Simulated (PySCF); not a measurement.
C2H6N2Si. Atoms are numbered in the order given.

```xyz
11

C      2.5879    -0.3006     0.0947
C      1.3804    -0.1325     0.1826
Si    -0.4527     0.0640     0.3400
N     -1.4193    -1.2325    -0.2522
N     -0.8050     1.4577    -0.6072
H      3.6505    -0.4483     0.0161
H     -0.7462     0.1001     1.8063
H     -1.3460    -1.5088    -1.2273
H     -1.5965    -2.0363     0.3420
H     -0.1126     2.1933    -0.7018
H     -1.7503     1.8261    -0.6439
```
Charge 0, spin multiplicity 1.

Geometry: r2SCAN-D4/def2-SVP. The structure was generated by enumeration, and PubChem lists no compound with its InChIKey, so it may never have been made. Other conformers were not sampled.

Method: CAM-B3LYP/def2-TZVP (PySCF).

ESP charges are fitted to the potential on shells at 1.4 to 2.0 van der Waals radii. Atomic charges (e):

```csv
atom,meta-Löwdin,IAO,Löwdin,ESP fit,Mulliken
C1,-0.17,-0.20,-0.11,-0.35,-0.19
C2,-0.32,-0.37,-0.19,-0.21,-0.18
Si3,1.01,1.21,0.07,0.85,0.55
N4,-0.74,-0.87,-0.25,-0.97,-0.61
N5,-0.74,-0.87,-0.24,-0.94,-0.61
H6,0.17,0.20,0.13,0.30,0.20
H7,-0.15,-0.19,-0.04,-0.15,-0.08
H8,0.24,0.27,0.16,0.39,0.23
H9,0.24,0.27,0.16,0.36,0.23
H10,0.24,0.27,0.16,0.36,0.23
H11,0.24,0.27,0.16,0.37,0.23
```

Computed Mayer and Wiberg (Löwdin basis) orders of the bonds:
| bond | Mayer | Wiberg |
|---|---|---|
| C1–C2 | 2.97 | 3.03 |
| C2–Si3 | 0.86 | 1.09 |
| Si3–N4 | 1.18 | 1.52 |
| Si3–N5 | 1.18 | 1.52 |
| C1–H6 | 0.93 | 0.92 |
| Si3–H7 | 0.96 | 0.89 |
| N4–H8 | 0.92 | 0.95 |
| N4–H9 | 0.92 | 0.95 |
| N5–H10 | 0.92 | 0.95 |
| N5–H11 | 0.92 | 0.95 |
